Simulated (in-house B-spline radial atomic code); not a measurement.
**Sg2+: [Xe] 4f14 5d10 5f14 6s2 (6p1/2)1 (6p3/2)4 6d3 7s2 (with a hole in an inner shell)**

Computed with an all-electron radial atomic-structure program (B-spline basis): Dirac-Kohn-Sham PBE0, spherical fractional occupations, Fermi nucleus of rms radius 5.96664 fm.

Screening seen three ways: the hydrogenic charge with the same mean radius, Z_r = [3n² - l(l+1)]/(2<r>), the one with the same energy, Z_e = n√(-2ε), and Slater's rules. Values are occupation-weighted means over j. An effective charge above Z reflects the relativistic contraction of the inner shells.

| shell | electrons | ε (eV) | <r> (bohr) | Z_r | Z_e | Slater |
| --- | --- | --- | --- | --- | --- | --- |
| 1s | 2 | -165390 | 0.01088 | 137.87 | 110.25 | 105.70 |
| 2s | 2 | -32800 | 0.0447 | 134.23 | 98.20 | 101.85 |
| 2p | 6 | -26533 | 0.04346 | 115.04 | 88.32 | 101.85 |
| 3s | 2 | -8686.3 | 0.1176 | 114.83 | 75.80 | 94.75 |
| 3p | 6 | -6962.6 | 0.1239 | 100.87 | 67.87 | 94.75 |
| 3d | 10 | -5413.9 | 0.1159 | 90.56 | 59.84 | 84.85 |
| 4s | 2 | -2426.9 | 0.2528 | 94.94 | 53.42 | 78.25 |
| 4p | 6 | -1855.8 | 0.276 | 83.34 | 46.72 | 78.25 |
| 4d | 10 | -1285.9 | 0.2886 | 72.76 | 38.89 | 66.85 |
| 4f | 14 | -789.89 | 0.2766 | 65.07 | 30.48 | 55.45 |
| 5s | 2 | -611.93 | 0.5076 | 73.88 | 33.53 | 48.35 |
| 5p | 6 | -421.99 | 0.5745 | 63.54 | 27.85 | 48.35 |
| 5d | 10 | -224.22 | 0.6633 | 52.01 | 20.30 | 34.85 |
| 6s | 2 | -117.47 | 1.079 | 50.07 | 17.63 | 16.70 |
| 6p | 5 | -64.57 | 1.362 | 38.90 | 13.07 | 16.70 |
| 5f | 14 | -56.755 | 0.8541 | 36.88 | 10.21 | 23.45 |
| 7s | 2 | -24.164 | 2.592 | 28.36 | 9.33 | 5.15 |
| 6d | 3 | -22.206 | 1.985 | 25.69 | 7.67 | 6.30 |

The least bound orbital is 6d5/2 at -21.54 eV, while the most diffuse is 7s1/2 (<r> = 2.592 bohr against 2.026 bohr): energy order and size order differ. The part-filled 6p shell lies below the filled 7s shell in orbital energy.

For the 1s electron the small component carries 17.9 % of the norm, the zero-frequency Breit interaction raises the level by 852.8 eV, self-energy by 644.3 eV, and vacuum polarisation lowers it by 203.3 eV.

The density falls to 0.001 bohr⁻³ at 4.179 bohr; Σ<r²> = 64.61 bohr² gives, by the non-relativistic formula and without the paramagnetism of open shells, a Langevin diamagnetic susceptibility of -51.17×10⁻⁶ cm³/mol.

Caution: exact exchange at fractional occupations of open shells leaves self-interaction of up to several eV.

Run time: the run behind this took 1.7 s of wall time on one thread (processor not recorded).
